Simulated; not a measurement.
Gd V, configuration [Xe] 4f6 (the NIST ground configuration). All-electron calculation, scalar-relativistic Kohn-Sham, r2SCAN, spin-polarised, spherical densities, finite nucleus; open shells are filled with parallel spins first (spin-orbit coupling, left out, can overturn this in heavy ions); meta-GGA in the generalised Kohn-Sham scheme; Fermi nuclear charge, rms radius 5.1569 fm. Program: a radial shooting solver on a logarithmic mesh with Libxc functionals.

Local quantities along the radius. ELF = 1/(1 + alpha^2) is the electron localisation function; alpha = (tau - tau_W)/tau_unif compares the Pauli kinetic energy density with that of the uniform gas (summed over spins). tau is taken from the large components.

r (bohr)	ELF	alpha
0.001188	0.999	0.02429
0.001362	0.999	0.02475
0.00156	0.999	0.02539
0.001802	0.999	0.02630
0.002064	0.999	0.02742
0.002365	0.999	0.02886
0.002709	0.999	0.03069
0.003129	0.999	0.03316
0.003585	0.999	0.03614
0.004107	0.998	0.03995
0.004743	0.998	0.04520
0.005434	0.997	0.05172
0.006225	0.996	0.06036
0.007132	0.995	0.07201
0.008237	0.992	0.08915
0.009437	0.988	0.1121
0.01081	0.979	0.1451
0.01239	0.964	0.1937
0.01431	0.931	0.2715
0.01639	0.872	0.3835
0.01878	0.768	0.5495
0.02151	0.620	0.7822
0.02484	0.460	1.084
0.02846	0.357	1.341
0.03261	0.326	1.438
0.03766	0.370	1.304
0.04315	0.475	1.050
0.04943	0.603	0.8115
0.05664	0.701	0.6535
0.06541	0.744	0.5860
0.07494	0.723	0.6196
0.08585	0.629	0.7678
0.09836	0.479	1.044
0.1136	0.354	1.351
0.1301	0.350	1.362
0.1491	0.464	1.075
0.1722	0.631	0.7644
0.1973	0.730	0.6088
0.226	0.739	0.5949
0.259	0.629	0.7674
0.2991	0.370	1.304
0.3426	0.223	1.867
0.3925	0.303	1.518
0.4497	0.551	0.9030
0.5194	0.714	0.6326
0.595	0.728	0.6107
0.6817	0.645	0.7423
0.781	0.483	1.034
0.902	0.337	1.402
1.033	0.335	1.410
1.184	0.469	1.064
1.367	0.636	0.7572
1.567	0.709	0.6410
1.795	0.692	0.6679
2.056	0.582	0.8471
2.375	0.364	1.323
2.721	0.147	2.411
3.117	0.035	5.231
3.571	0.005	13.66
4.124	0.000	47.29
4.725	0.000	195.0

On this mesh the ELF has minima near r = 0.033, 0.13, 0.34, 1.0 bohr, which separate the shells, and maxima near 0.065 (0.74), 0.23 (0.74), 0.60 (0.73), 1.6 (0.71).

Run time: the run behind this took 0.23 s of wall time on one thread (processor not recorded).
